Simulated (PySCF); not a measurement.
## Gas-phase XPS of `CCCCP(C)CCC`, computed

C8H19P.
SMILES with atom numbers: `[CH3:1][CH2:2][CH2:3][CH2:4][P:5]([CH3:6])[CH2:7][CH2:8][CH3:9]`

Computed with delta-SCF UKS SCAN, pcX-2 on the ionised atom, pcseg-1 elsewhere, spin-free X2C (PySCF). Each binding energy is the total energy of the core-ionised species, with the hole localised on one atom, minus that of the ground state; both are solved self-consistently, so orbital relaxation is included.

Task: What binding energy does each computed site have?

Result: 
| atom(s) | environment | level | binding energy (eV) | 2p1/2 (eV) | above the level's lowest (eV) | count |
| --- | --- | --- | --- | --- | --- | --- |
| P5 | phosphine phosphorus | P 2p3/2 | 135.50 | 136.39 | 0.00 | 1 |
| C7 | sp3 carbon bound to phosphorus | C 1s | 290.02 | – | 0.00 | 1 |
| C4 | sp3 carbon bound to phosphorus | C 1s | 290.03 | – | +0.01 | 1 |
| C6 | sp3 carbon bound to phosphorus | C 1s | 290.17 | – | +0.15 | 1 |
| C2 | chain CH2 carbon | C 1s | 290.20 | – | +0.18 | 1 |
| C3 | chain CH2 carbon | C 1s | 290.30 | – | +0.28 | 1 |
| C1 | methyl carbon | C 1s | 290.39 | – | +0.37 | 1 |
| C8 | chain CH2 carbon | C 1s | 290.43 | – | +0.41 | 1 |
| C9 | methyl carbon | C 1s | 290.46 | – | +0.44 | 1 |
| P5 | phosphine phosphorus | P 1s | 2149.10 | – | 0.00 | 1 |

Lowest listed C 1s: C7, bonded to C, 2 H and P. Highest, 0.44 eV above it: C9, bonded to C and 3 H. Summing the Pauling electronegativity differences to the bonded atoms, each weighted by its formal bond order, gives -1.06 for the lowest site and -1.05 for the highest; the largest sum, -0.70, belongs to C8, 0.03 eV below the top. The smallest sum, -1.41, belongs to C6, 0.15 eV above the lowest. The values 290.02 and 290.03 eV; the values 290.17 and 290.20 eV; the values 290.39, 290.43 and 290.46 eV lie too close for their order to be trusted.

Task: What is the longest wavelength that can ionise C 1s of C9 vertically?

Result: λ = hc/E = 12398.42 eV Å / 290.46 eV = 42.685 Å.

Task: Which effective nuclear charge Zeff reproduces each element's mean 1s value in the hydrogen-like formula E = 13.606 eV × Zeff²?

Result: C (Z = 6): mean 290.3 eV, Zeff = 4.62, Z − Zeff = 1.38; P (Z = 15): mean 2149.1 eV, Zeff = 12.57, Z − Zeff = 2.43. Means run over the listed sites, weighted by atom count.

For 2p shells one spin-free hole was relaxed; a mean-field spin–orbit operator and the ground-state splitting of the three 2p orbitals were then diagonalised within the shell. The shell's mean is (2 × 2p3/2 + 2p1/2)/3, and the degeneracies 2j + 1 give areas of 2:1. 2p1/2 minus 2p3/2 (ligand field included): P 0.90 eV. The structure is a single PBE0-D3(BJ)/def2-SVP conformer in the gas phase; no vibrational or solvent corrections.

Run time: the PySCF run behind this (28 atoms in its input) needed 3.4 min of wall time on one thread of Intel Xeon 6975P-C, with a peak memory of 0.72 GiB. The host was shared with other jobs.
